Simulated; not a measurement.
O$_{4}$Os, charge +1, doublet, at a GFN2-xTB geometry (such geometries of metal compounds can be far from the true shape) (the multiplicity is a formal guess) (core potentials on Os); BLYP/def2-SVP.

This input is right and runs as meant.

Here is a job for the program.
Input:
```yaml
crystal:
  periodic: [false, false, false]
  atoms:
    - {symbol: Os, position_ang: [-0.00000000, 0.00000000, 0.00000000]}
    - {symbol: O, position_ang: [1.11321577, 0.65860650, -0.97578716]}
    - {symbol: O, position_ang: [0.73878417, -0.82068684, 1.18568272]}
    - {symbol: O, position_ang: [-0.93664588, -1.00978647, -0.85334532]}
    - {symbol: O, position_ang: [-0.91535405, 1.17186681, 0.64344976]}
basis:
  gaussian:
    orbitals: def2-SVP
hamiltonian:
  xc: blyp
total_charge: 1
magnetization: {spin_polarized: true, initial_magnetization: 1}
```

It converges to -390.86543 Eh.

Edit:
```diff
   atoms:
-    - {symbol: Os, position_ang: [-0.00000000, 0.00000000, 0.00000000]}
+    - {symbol: Os, position: [-0.00000000, 0.00000000, 0.00000000]}
```

Q: What happens when this is run?

A: position was typed without its unit. The program stops before any SCF cycle: `Error: invalid value for 'crystal.atoms': an atom of a molecule in open space has symbol and position_ang alone`.

Edit:
```diff
 crystal:
-  periodic: [false, false, false]
   atoms:
```

Q: What happens when this is run?

A: periodic was left out. The program stops before any SCF cycle: `Error: YAML parse error: error: line 2 column 3: crystal: missing field 'lattice' (a structure is typed as 'lattice' and 'atoms', a molecule's as 'atoms' in Å alone, or read from a run's directory, 'checkpoint')`.

Edit:
Input:
```diff
   gaussian:
-    orbitals: def2-SVP
+  orbitals: def2-SVP
 hamiltonian:
```

Q: What happens when this is run?

A: The block under gaussian lost its indent. The program stops before any SCF cycle: `Error: YAML parse error: error: line 10 column 11: 'gaussian:' is empty; name the basis at 'orbitals', or remove the key`.

Edit:
```diff
 magnetization: {spin_polarized: true, initial_magnetization: 1}
+kpoints:
+  mp_grid: {grid: [1, 1, 1]}
```

Q: What does the program do after this edit?

A: A plane-wave key was typed in a Gaussian-basis run. The program stops before any SCF cycle: `Error: invalid value for 'basis.gaussian': such a run doesn't read kpoints; remove what it names`.
